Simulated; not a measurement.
Input file for C3H10AlB (`CC[BH][AlH][CH3]`):

```yaml
crystal:
  periodic: [false, false, false]
  atoms:
    - {symbol: C, position_ang: [0.410563, 0.754548, 1.944990]}
    - {symbol: C, position_ang: [1.420743, -0.096957, 1.145800]}
    - {symbol: B, position_ang: [0.519448, -1.095972, 0.344487]}
    - {symbol: Al, position_ang: [-0.135661, -0.849400, -1.668080]}
    - {symbol: C, position_ang: [-1.658208, 0.304150, -2.123995]}
    - {symbol: H, position_ang: [-0.177599, 0.139387, 2.630133]}
    - {symbol: H, position_ang: [0.932001, 1.509414, 2.537729]}
    - {symbol: H, position_ang: [-0.289271, 1.281405, 1.289740]}
    - {symbol: H, position_ang: [2.081326, -0.603704, 1.857025]}
    - {symbol: H, position_ang: [2.035800, 0.568398, 0.533929]}
    - {symbol: H, position_ang: [0.098518, -2.023203, 0.994757]}
    - {symbol: H, position_ang: [0.632474, -1.601928, -2.854659]}
    - {symbol: H, position_ang: [-1.401439, 1.353248, -1.933031]}
    - {symbol: H, position_ang: [-1.960512, 0.224443, -3.170664]}
    - {symbol: H, position_ang: [-2.529884, 0.085372, -1.498760]}
basis:
  gaussian: {orbitals: def2-TZVPP}
correlation: {method: ccsd_t}
```

```sh
$ dft run in.yaml --threads 4 --pin off --events-out ev --progress --plain --max-ram 10444MiB
```

The program prints (abridged):

```
Functional definition: HF
1757 factors; integrals over basis functions are off by at most 1.1e-3 eV
mean field evaluation 1: about -10500.2635 eV, gradient 4.0e1 eV
mean field evaluation 2: about -10500.4165 eV, gradient 4.0e1 eV
mean field evaluation 4: about -10504.9347 eV, gradient 3.8e0 eV
mean field evaluation 8: about -10505.0038 eV, gradient 1.9e-1 eV
mean field -10505.00406939 eV, -386.0517790025 hartree, gradient 1.3e-6 eV, S^2 0.000000; 0 other end points of the search recorded, 0 dependent functions left out
9 core orbitals not correlated: weight in the atoms' cores, before any rotation towards them, 1.000 or more for the frozen orbitals, at most 0.000 for the correlated occupied ones
reference -10505.00406939 eV, -386.0517790025 hartree; 14, 14 occupied and 283, 283 virtual orbitals, 1757 factors
second order -19.34272323 eV of doubles, -0.00000000 eV of singles
cycle   1  -20.53197812 eV  change    -1.2e0 eV  update   9.2e-2
cycle   2  -21.08186634 eV  change   -5.5e-1 eV  update   2.8e-2
cycle   3  -21.14933541 eV  change   -6.7e-2 eV  update   1.1e-2
cycle   4  -21.14488064 eV  change    4.5e-3 eV  update   3.4e-3
cycle   5  -21.14417180 eV  change    7.1e-4 eV  update   1.6e-3
cycle   6  -21.14400765 eV  change    1.6e-4 eV  update   5.6e-4
cycle   7  -21.14388842 eV  change    1.2e-4 eV  update   2.2e-4
cycle   8  -21.14392352 eV  change   -3.5e-5 eV  update   9.9e-5
cycle   9  -21.14393500 eV  change   -1.1e-5 eV  update   4.0e-5
cycle  10  -21.14391545 eV  change    2.0e-5 eV  update   2.0e-5
perturbative correction -0.78412661 eV, -0.0288161214 hartree
Total energy: -10526.93211144 eV, -386.8576196847 hartree
```

Hardware: 4 threads of an Arm Neoverse V1 on a shared host. Wall time 19 min, peak host memory 4 GiB.

Correlation energy per correlated electron: -0.783 eV. T1 diagnostic: 0.0102.
